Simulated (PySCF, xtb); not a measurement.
Te(OH)(NMe2) (C₂H₇NOTe), SMILES CN(C)[Te]O. Other conformers were not sampled.

Harmonic wavenumbers (cm⁻¹) from GFN2-xTB run with xtb at its own minimum, in rising order: 40, 144, 217, 232, 252, 288, 301, 334, 495, 534, 913, 974, 1042, 1078, 1131, 1192, 1225, 1410, 1420, 1470, 1480, 1493, 1504, 2886, 2889, 2962, 2966, 3009, 3021, 3596.

### Question
What does PBE0-D3(BJ)/def2-SVP (PySCF) give at its own minimum? (Estimate from the structure and the level; the computed values follow.)

### Answer
95, 97, 208, 215, 293, 300, 329, 426, 551, 585, 979, 1006, 1072, 1108, 1149, 1262, 1267, 1416, 1438, 1448, 1461, 1474, 1491, 2991, 3000, 3069, 3076, 3158, 3163, 3863. Paired by order, the mean absolute difference is 59 cm⁻¹ and the zero-point energies are 57.9 and 60.0 kcal/mol.
